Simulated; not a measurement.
Consider the ligand exchange at the Si–C bond: `FB(F)C[SiH3]` + `C[SeH]` → `C[Se][SiH3]` + `CB(F)F`.

Program: an electronic-structure code. Geometries: PBE0-D4/def2-TZVP. ΔE: electronic, gas phase. CBS: MP2 limit from def2 TZ/QZ plus the TZ coupled-cluster correction, frozen cores. For Se outer-core shells are correlated without core-valence functions, which leaves a few kJ/mol of doubt a bond. Scalar relativity is left out up to krypton. Each species was taken in one conformer, which may not be the lowest.

```csv
species,CCSD(T)/def2-TZVPP energy (Eh)
`FB(F)C[SiH3]`,-554.50292
`C[SeH]`,-2440.55254
`C[Se][SiH3]`,-2730.82862
`CB(F)F`,-264.24683
```

Question: Work out ΔE.

Answer: ΔE = (-2730.82862) + (-264.24683) − (-554.50292) − (-2440.55254) = -0.01999 Eh = -52.5 kJ/mol. CCSD(T)/CBS gives -57.2 kJ/mol.

Largest T1 diagnostic among the species: 0.012.

Wall times of runs on species here: CCSD(T)/def2-TZVPP single point (4 runs), 17 s to 2.9 min each. They ran on 2 to 4 threads of Arm Neoverse V1 (where recorded). Some shared hosts; development build.
